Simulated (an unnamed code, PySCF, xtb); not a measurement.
Energy difference 2 R1 → P1, each structure at its B3LYP-D3(BJ)/def2-TZVP stationary point, reached from a drawn start (curvature not checked).
R1, H2 (SMILES [H][H]) (charge 0, multiplicity 1):
```xyz
2

H      0.0000     0.0000     0.3720
H      0.0000     0.0000    -0.3720
```
P1, H4 (SMILES [H][H].[H][H]) (charge 0, multiplicity 1):
```xyz
4

H     -0.372    -1.905     0.000
H      0.372    -1.905     0.000
H     -0.372     1.905     0.000
H      0.372     1.905     0.000
```

P less R. No zero-point or thermal terms. One arrangement of each flexible species, with no search for the lowest. No counterpoise correction.

Run with the unnamed code; PySCF for the D3/D4 terms; xtb for the GFN methods. No computed number here is a measurement.

```
level                      reaction energy (kcal/mol)
-------------------------  --------------------------
GFN1-xTB                                        -0.03
HF/aug-cc-pVQZ                                   0.03
PBE-D4/def2-TZVPPD                              -0.10
revPBE-D3(BJ)/def2-TZVPPD                       -0.09
BHLYP-D4/def2-TZVPPD                            -0.01
wB97X-V/def2-TZVPPD                             -0.03
SCS-MP2/aug-cc-pVDZ                             -0.02
SCS-MP2/aug-cc-pVTZ                             -0.02
CCSD(T)/aug-cc-pVQZ                               ___
```

Task: Complete the blanks.

Result: 
- CCSD(T)/aug-cc-pVQZ, reaction energy (kcal/mol): -0.03
